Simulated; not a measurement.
Results of a calculation; reference values are marked as such.
Species: Lr7+. Configuration: [Rn] 5f(5/2: 6, 7/2: 4). Code: a radial shooting solver on a logarithmic mesh with Libxc functionals. Model: Dirac Kohn-Sham, BLYP, spin-unpolarised, spherical densities, finite nucleus; Fermi nuclear charge, rms radius 5.95 fm (estimated from 0.836 A^(1/3) + 0.57 fm).

Radial electron density D(r) = 4 pi r^2 rho(r):

r (bohr),D(r) (e/bohr)
0.001547,69.89
0.002064,92.19
0.002753,117.2
0.003672,142.2
0.004936,162.8
0.006584,172.3
0.008781,168.3
0.01171,155.4
0.01562,148.2
0.02083,161.9
0.02779,191.7
0.03706,204.5
0.04943,182.1
0.06593,168.8
0.08794,196.9
0.1173,192.9
0.1564,141.6
0.2086,146.0
0.2783,144.0
0.3712,81.03
0.499,57.12
0.6656,50.72
0.8877,31.53
1.184,17.36
1.579,6.866
2.106,1.317
2.809,0.09352
3.747,0.001671

D(r) has 4 maxima, at r = 0.00696, 0.0353, 0.101, 0.243 bohr, and minima at 0.0153, 0.0623, 0.175 bohr, inside which lie 2.14, 10.73, 30.25 electrons.

Run time: the run behind this needed 0.27 s of wall time on one thread (processor not recorded).
